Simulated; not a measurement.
# Abstraction of H: HOCN + C2H2I → NCO + C2H3I

Gas-phase species: HOCN (cyanic acid) `N#CO`, singlet; C2H2I `[H]/[C]=C\I`, doublet; NCO (nco radical) `[N]=C=O`, doublet; C2H3I (vinyl iodide) `C=CI`, singlet. A radical takes H: the energy is the difference in strength between the O–H bond broken and the C–H bond made.

Shapes, held fixed at every level: PBE0-D4/def2-TZVP. Programs: an electronic-structure code. The zero-point and thermal change to 298 K, harmonic and unscaled (PBE0-D4/def2-TZVP), is +4.2 kJ/mol.

Task: Estimate ΔH(298 K) of this reaction.

Result: B2PLYP/def2-TZVPP gives ΔH(298 K) = -97.9 kJ/mol; the levels span -109.4 to -97.9. The median of the levels is -103.0. No measured value is set beside it here. Spin contamination: C2H2I (⟨S²⟩ up to 0.98), NCO (⟨S²⟩ up to 0.84). Open shells run unrestricted. For atoms past krypton def2 sets carry core potentials with scalar relativity. Outer-core shells of I are correlated, in sets that cover them unevenly. B2PLYP/def2-TZVPP lies outside the range of the other correlated levels here, so it shouldn't be taken on trust. Core time is wall time times threads, on shared x86 and Arm servers, and rough.

```
                level                    kind  ΔH(298 K) (kJ/mol) core time (sum over the molecules)
          HF/def2-SVP            Hartree–Fock               -99.8                                  –
    PBE-D4/def2-TZVPP                     GGA              -103.8                               36 s
  BHLYP-D4/def2-TZVPP           global hybrid              -106.5                               20 s
   PBE0-D4/def2-TZVPP           global hybrid              -103.1                               20 s
r2SCAN0-D4/def2-TZVPP           global hybrid              -103.0                               45 s
   wB97M-V/def2-TZVPP  range-separated hybrid              -101.9                               72 s
   wB97X-V/def2-TZVPP  range-separated hybrid              -109.4                               58 s
    B2PLYP/def2-TZVPP           double hybrid               -97.9                               31 s
```

Cost: 36 timed runs behind this (inputs of 3 to 6 atoms) took 1 to 40 s of wall time each (median 3.2 s), on 2 to 4 threads of AMD EPYC 7R13 or Arm Neoverse V1 (where recorded). Of these: BHLYP-D4/def2-TZVPP single point (4 runs), 1.5 to 3.4 s each; PBE-D4/def2-TZVPP single point (4 runs), 1.2 to 12 s each; PBE0-D4/def2-TZVPP single point (4 runs), 1.2 to 3.2 s each; wB97M-V/def2-TZVPP single point (4 runs), 4.4 to 17 s each; wB97X-V/def2-TZVPP single point (4 runs), 3.4 to 10 s each; PBE0-D4/def2-TZVP vibrational analysis (4 runs), 13 to 40 s each. This isn't a like-for-like benchmark. Some hosts were shared, and the program was a development build.
